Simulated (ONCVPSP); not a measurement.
# Plane-wave convergence, ONCV potential for Cm

Cm, optimised norm-conserving Vanderbilt (ONCV), made with ONCVPSP 4.0.1 (PBE, scalar-relativistic). Core [Xe] 4f14 5d10, reference 5f7 6s2 6p6 6d1 7s2. Waves: 6s+7s: rc 2.15 bohr, ncon 4, nbas 8, qcut 6.5 1/bohr, 2 projectors; 6p: rc 1.80 bohr, ncon 3, nbas 7, qcut 5.3 1/bohr, 2 projectors, debl 0.5 Ha; 6d: rc 4.00 bohr, ncon 4, nbas 9, qcut 3.1 1/bohr, 2 projectors, debl 0.9 Ha; 5f: rc 1.40 bohr, ncon 3, nbas 8, qcut 10 1/bohr, 2 projectors, debl 1 Ha. Local part: polynomial inside 1.35 bohr (lpopt 5, dvloc0 0 Ha). Core correction: none.

In the p channel the program set the typed energies aside and used -0.954, 0.250 Ha.

**Question.** For each optimised wave give the share of its norm inside rc, the residual kinetic energy above qcut (Ha) and the cutoffs (Ha) for errors of 10, 1, 0.1 and 0.01 mHa per electron.

**Answer.**

```
         wave  norm inside rc  residual KE  10 mHa  1 mHa  0.1 mHa  0.01 mHa
           6s           0.956      1.9e-07    10.5   13.7     16.2      18.1
           7s           0.068      2.8e-07     8.5   12.7     15.7      18.0
           6p           0.628      4.4e-04     8.9   12.9     43.5      77.3
p projector 2           0.098      2.4e-04     5.7   12.0     17.4      45.8
           6d           0.762      5.4e-05     3.0    3.8      4.7      13.8
d projector 2           0.342      1.0e-03     3.7    5.2     12.4      23.3
           5f           0.700      1.6e-04    39.0   45.1     59.8     194.7
f projector 2           0.068      4.3e-05    33.8   41.9     47.7      66.0
```

The occupied waves need 45 Ha and 60 Ha for 1 and 0.1 mHa. Note: ghosts flagged at negative energy: s at -63.5 eV; GHOST(+) flagged for d at 60.3 eV, p at 90.0 eV. A true bound ghost makes a file unfit for plane-wave use. 2 of 4 tests not solved or not reliable.

Timing: the ONCVPSP run behind this took 4.8 s of wall time on one thread (processor not recorded).
